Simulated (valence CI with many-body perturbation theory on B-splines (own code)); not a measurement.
## E1 line list for Cf XCIV

Level of theory: relativistic CI+MBPT: three valence electrons over a frozen Dirac-Fock core [He], a basis of 11 s, 11 p, 10 d, 8 f, 5 g, 2 h functions for each j, with the one-electron correlation potential Σ1, the two-electron term Σ2, the three-electron term Σ3, Breit, model QED; selected CI, second order for the rest, scaled by the run's own slope (own B-spline code, finite nucleus).

No measured spectrum was set against this ion. As an estimate, large intervals hold to a few tenths of a per cent, small ones and those within an open d or f shell to about a per cent.

Lines 1 to 50 of 550 in falling wavelength, among levels below 33379 eV, chosen from the strongest by gf and those to the six lowest levels. Wavelengths and rates use the calculated energies. Electric multipoles are in the length gauge with retardation, E1 and E2 with the static RPA response of the core. Weak lines are less certain than strong ones. Lines between different terms over intervals too small for the method are left out, as are lines whose strength nearly cancels. The highest levels of a list are the least certain.

Levels are named by their leading jj configuration (3d3/2^4 stands for four electrons in 3d with j = 3/2), which in mixed levels can hold well under half, so a name can repeat and another be missing. Letters in brackets count levels of one name in rising energy.

| λ vac (Å) | Upper | Lower | A (s⁻¹) | S (a.u.) |
| --- | --- | --- | --- | --- |
| 308.5 | (2p1/2^2 5g7/2) J=7/2 | (2p1/2^2 5f5/2) J=5/2 | 1.67e+09 | 1.93e-01 |
| 307.7 | (2s 2p1/2 5g7/2) J=7/2 [a] | (2s 2p1/2 5f5/2) J=5/2 [a] | 1.68e+09 | 1.93e-01 |
| 306.8 | (2s^2 5g7/2) J=7/2 | (2s^2 5f5/2) J=5/2 | 1.69e+09 | 1.93e-01 |
| 304.5 | (2s 2p1/2 5g7/2) J=9/2 | (2s 2p1/2 5f5/2) J=7/2 | 1.58e+09 | 2.20e-01 |
| 283.3 | (2p1/2^2 5f7/2) J=7/2 | (2p1/2^2 5d5/2) J=5/2 | 3.81e+09 | 3.42e-01 |
| 275.4 | (2s 2p1/2 5f7/2) J=5/2 | (2s 2p1/2 5d5/2) J=3/2 | 3.69e+09 | 2.28e-01 |
| 274.7 | (2s 2p1/2 5f7/2) J=7/2 [b] | (2s 2p1/2 5d5/2) J=5/2 [b] | 3.84e+09 | 3.14e-01 |
| 273.4 | (2s 2p1/2 5f7/2) J=7/2 [a] | (2s 2p1/2 5d5/2) J=5/2 [a] | 3.79e+09 | 3.06e-01 |
| 271.2 | (2s 2p1/2 5f7/2) J=9/2 | (2s 2p1/2 5d5/2) J=7/2 | 4.34e+09 | 4.28e-01 |
| 262.8 | (2s^2 5f7/2) J=7/2 | (2s^2 5d5/2) J=5/2 | 4.77e+09 | 3.42e-01 |
| 153.1 | (2s 2p1/2 4f7/2) J=9/2 | (2s 2p1/2 4d5/2) J=7/2 | 5.62e+09 | 9.97e-02 |
| 148.3 | (2s 2p1/2 4f7/2) J=7/2 [a] | (2s 2p1/2 4d5/2) J=5/2 [a] | 6.92e+09 | 8.91e-02 |
| 147.0 | (2p1/2^2 4f7/2) J=7/2 | (2p1/2^2 4d5/2) J=5/2 | 7.63e+09 | 9.58e-02 |
| 135.9 | (2s 2p1/2 5f5/2) J=3/2 | (2s 2p1/2 5d3/2) J=1/2 | 2.39e+10 | 1.18e-01 |
| 135.4 | (2s 2p1/2 5f5/2) J=5/2 [b] | (2s 2p1/2 5d3/2) J=3/2 [b] | 2.69e+10 | 1.98e-01 |
| 134.6 | (2p1/2^2 5f5/2) J=5/2 | (2p1/2^2 5d3/2) J=3/2 | 3.30e+10 | 2.38e-01 |
| 133.6 | (2s^2 5f5/2) J=5/2 | (2s^2 5d3/2) J=3/2 | 3.33e+10 | 2.35e-01 |
| 133.4 | (2s 2p1/2 5f5/2) J=5/2 [a] | (2s 2p1/2 5d3/2) J=3/2 [a] | 3.36e+10 | 2.36e-01 |
| 132.2 | (2s 2p1/2 5f5/2) J=7/2 | (2s 2p1/2 5d3/2) J=5/2 | 3.09e+10 | 2.82e-01 |
| 125.5 | (2p1/2^2 5d5/2) J=5/2 | (2p1/2^2 5p3/2) J=3/2 | 5.27e+10 | 3.08e-01 |
| 125.3 | (2s 2p1/2 5d5/2) J=7/2 | (2s 2p1/2 5p3/2) J=5/2 | 5.27e+10 | 4.10e-01 |
| 124.5 | (2s^2 5d5/2) J=5/2 | (2s^2 5p3/2) J=3/2 | 5.25e+10 | 3.00e-01 |
| 124.5 | (2s 2p1/2 5d5/2) J=5/2 [a] | (2s 2p1/2 5p3/2) J=3/2 [a] | 5.36e+10 | 3.07e-01 |
| 124.2 | (2s 2p1/2 5d5/2) J=5/2 [b] | (2s 2p1/2 5p3/2) J=3/2 [b] | 4.58e+10 | 2.60e-01 |
| 122.5 | (2s 2p1/2 5d5/2) J=3/2 | (2s 2p1/2 5p3/2) J=1/2 | 4.23e+10 | 1.53e-01 |
| 70.12 | (2p1/2^2 4f5/2) J=5/2 | (2p1/2^2 4d3/2) J=3/2 | 6.51e+10 | 6.65e-02 |
| 68.42 | (2s 2p1/2 4f5/2) J=5/2 [a] | (2s 2p1/2 4d3/2) J=3/2 [a] | 6.80e+10 | 6.45e-02 |
| 67.81 | (2s^2 4f5/2) J=5/2 | (2s^2 4d3/2) J=3/2 | 6.94e+10 | 6.41e-02 |
| 67.72 | (2s 2p1/2 4f5/2) J=7/2 | (2s 2p1/2 4d3/2) J=5/2 | 7.11e+10 | 8.71e-02 |
| 64.25 | (2s 2p1/2 4d5/2) J=7/2 | (2s 2p1/2 4p3/2) J=5/2 | 1.42e+11 | 1.49e-01 |
| 64.04 | (2p1/2^2 4d5/2) J=5/2 | (2p1/2^2 4p3/2) J=3/2 | 1.45e+11 | 1.13e-01 |
| 63.51 | (2s 2p1/2 4d5/2) J=5/2 [a] | (2s 2p1/2 4p3/2) J=3/2 [a] | 1.45e+11 | 1.10e-01 |
| 63.13 | (2s^2 4d5/2) J=5/2 | (2s^2 4p3/2) J=3/2 | 1.45e+11 | 1.08e-01 |
| 63.03 | (2s 2p1/2 4d5/2) J=5/2 [b] | (2s 2p1/2 4p3/2) J=3/2 [b] | 1.27e+11 | 9.38e-02 |
| 62.90 | (2s 2p1/2 4d5/2) J=3/2 | (2s 2p1/2 4p3/2) J=1/2 | 1.11e+11 | 5.48e-02 |
| 34.86 | (2s 2p1/2 5d3/2) J=3/2 [b] | (2s 2p1/2 5p1/2) J=1/2 [b] | 1.07e+12 | 8.92e-02 |
| 34.79 | (2s 2p1/2 5d3/2) J=1/2 | (2s 2p1/2 5p1/2) J=1/2 [b] | 1.67e+12 | 6.92e-02 |
| 34.48 | (2p1/2^2 5d3/2) J=3/2 | (2p1/2^2 5p1/2) J=1/2 | 2.00e+12 | 1.62e-01 |
| 34.38 | (2s 2p1/2 5d3/2) J=3/2 [a] | (2s 2p1/2 5p1/2) J=1/2 [a] | 1.99e+12 | 1.59e-01 |
| 34.35 | (2s^2 5d3/2) J=3/2 | (2s^2 5p1/2) J=1/2 | 2.01e+12 | 1.61e-01 |
| 34.27 | (2s 2p1/2 5d3/2) J=5/2 | (2s 2p1/2 5p1/2) J=3/2 | 1.95e+12 | 2.33e-01 |
| 34.00 | (2s 2p1/2 5d3/2) J=3/2 [b] | (2s 2p1/2 5p1/2) J=3/2 | 9.34e+11 | 7.24e-02 |
| 33.74 | (2s 2p1/2 5p3/2) J=1/2 | (2s 2p1/2 5s) J=1/2 [b] | 1.94e+12 | 7.35e-02 |
| 33.67 | (2s 2p1/2 5p3/2) J=3/2 [b] | (2s 2p1/2 5s) J=1/2 [b] | 1.27e+12 | 9.56e-02 |
| 33.48 | (2p1/2^2 5p3/2) J=3/2 | (2p1/2^2 5s) J=1/2 | 2.34e+12 | 1.73e-01 |
| 33.31 | (2s 2p1/2 5p3/2) J=3/2 [a] | (2s 2p1/2 5s) J=1/2 [a] | 2.34e+12 | 1.71e-01 |
| 33.20 | (2s^2 5p3/2) J=3/2 | (2s^2 5s) J=1/2 | 2.37e+12 | 1.71e-01 |
| 33.13 | (2s 2p1/2 5p3/2) J=5/2 | (2s 2p1/2 5s) J=3/2 | 2.29e+12 | 2.47e-01 |
| 33.08 | (2s 2p1/2 5p3/2) J=3/2 [b] | (2s 2p1/2 5s) J=3/2 | 1.07e+12 | 7.67e-02 |
| 28.27 | (2p1/2^2 3d5/2) J=5/2 | (2s 2p1/2 3d5/2) J=3/2 | 3.02e+11 | 2.02e-02 |

The calculation behind this needed 52 s (wall time) on one thread of Intel Xeon 6975P-C (Granite Rapids). The host was shared with other jobs.
